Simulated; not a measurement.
Reaction (cleavage of the Ge–Si bond): `F[Si](F)(Cl)[GeH3]` + `NC=O` → `O=C[NH][GeH3]` + `F[SiH](F)Cl`

Calculated with an electronic-structure code (gas phase, PBE0-D4/def2-TZVP geometries, no zero-point term in ΔE). CCSD(T)/CBS adds triple-zeta CCSD(T) − MP2 to the extrapolated MP2 energy (def2 sets, frozen cores). This one scheme is used for every species. DFT in def2-TZVPP. For Ge outer-core shells are correlated without core-valence functions, which leaves a few kJ/mol of doubt a bond. Scalar relativity is left out up to krypton. One conformer a species, not always the lowest.

```tsv
level	ΔE (kJ/mol)
BHLYP-D4	-5.4
ωB97M-V	-4.4
PBE-QIDH	-5.9
revPBE	13.3
r2SCAN0	-0.6
CAM-B3LYP	-5.1
HF/def2-SVP	-20.4
MP2/def2-TZVPP	-17.8
```

Question: What does CCSD(T)/CBS give? (Best estimate.)

Answer: Computed: -8.8 kJ/mol. The listed levels differ from it by 3.4, 4.4, 2.9, 22.1, 8.2, 3.7, -11.6, -9.0 kJ/mol.

Question: What do rigid-rotor, harmonic-oscillator terms from PBE0-D4/def2-TZVP frequencies (298.15 K, 1 bar) make of the CCSD(T)/CBS value? (Best estimate.)

Answer: the program gave: ΔZPE = -2.5 kJ/mol, ΔH = -14.6 kJ/mol, ΔS = -14 J/(mol·K), ΔG = -10.3 kJ/mol.

Largest T1 diagnostic among the species: 0.016.

From BLYP to BHLYP (50 % exact exchange), in def2-TZVPP and without D4, ΔE moves by −12.2 kJ/mol. At CCSD(T), def2-SVP lies −8.8 kJ/mol from the extrapolated value and def2-TZVPP −4.8 kJ/mol. In def2-TZVPP, CCSD(T) changes the Hartree–Fock value by +8.5 kJ/mol (the triples alone add +0.3 kJ/mol) and MP2 changes it by +4.3 kJ/mol.

CCSD(T)/CBS has its own doubt, a few kJ/mol and more with outer-core shells, so smaller differences from it don't rank the levels.

Wall times of runs on species here (5 to 9 atoms): PBE0-D4/def2-TZVPP single point (4 runs), 0.3 to 3.8 s each; CCSD(T)/def2-SVP single point (4 runs), 0.25 to 10 s each; PBE0-D4/def2-TZVP relaxation (4 runs), 1.9 to 33 s each; PBE0-D4/def2-TZVP vibrational analysis (4 runs), 7 s to 2.8 min each. They ran on 2 to 4 threads of various AMD EPYC and Arm Neoverse processors (where recorded). Some hosts were shared with other jobs. The program was a development build.
